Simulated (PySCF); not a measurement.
**Computed vibrations of [Dy(NC)3]−**

[Dy(NC)3]− (singlet in the valence; each metal's 4f electrons, 10 of them, lie in its core potential, out of spins and levels). PySCF 2.14.0, RKS PBE0, Dy lcecp-0-SVP with ECP56, N def2-SVP, C def2-SVP; non-relativistic Hamiltonian with scalar-relativistic core potentials where named; density fitting; no spin-orbit coupling. Central differences of gradients.

```xyz
7

Dy    0.0000    0.0000    0.0000
N     2.4265    0.0000    0.0000
C     3.6063    0.0000    0.0000
N    -1.2132    2.1014    0.0000
C    -1.8032    3.1232    0.0000
N    -1.2132   -2.1014    0.0000
C    -1.8031   -3.1232    0.0000
```

Run from Python with OMP_NUM_THREADS=2. Where DIIS fails, smearing, a level shift and second-order steps follow.
It took 52 s on 2 threads of Arm Neoverse V1, with other jobs on the host.

Question: What are the harmonic wavenumbers and infrared intensities?

Answer: Modes are labelled in D3h; negative numbers are unstable modes, those under 60 cm⁻¹ near the noise; a finer grid moves soft modes by up to 10 cm⁻¹.
```
cm⁻¹  km/mol  symmetry
  38    47.5      a2''
  42    19.1        e'
  42    19.1        e'
  60     0.0       e''
  60     0.0       e''
  72    23.1      a2''
  80     0.0       a2'
 117     2.5        e'
 117     2.5        e'
 291     0.0       a1'
 297   134.9        e'
 297   134.9        e'
2181   257.2        e'
2181   257.2        e'
2187     0.0       a1'
```

Question: Is this a minimum?

Answer: Yes, within the noise of the softest modes. Ideal gas at 298.15 K and 1 bar: S = 481.5 J/(mol K), Cp = 128.5 J/(mol K), H − H(0 K) = 32.1 kJ/mol (rigid rotor, harmonic modes, spin degeneracy alone, that of the 4f electrons in the core included; the modes under 60 cm⁻¹ make these uncertain).

An lcecp potential fixes the number of 4f electrons, so in runs with it no electron can move into or out of that shell; real Dy(II) is rare or takes another configuration.
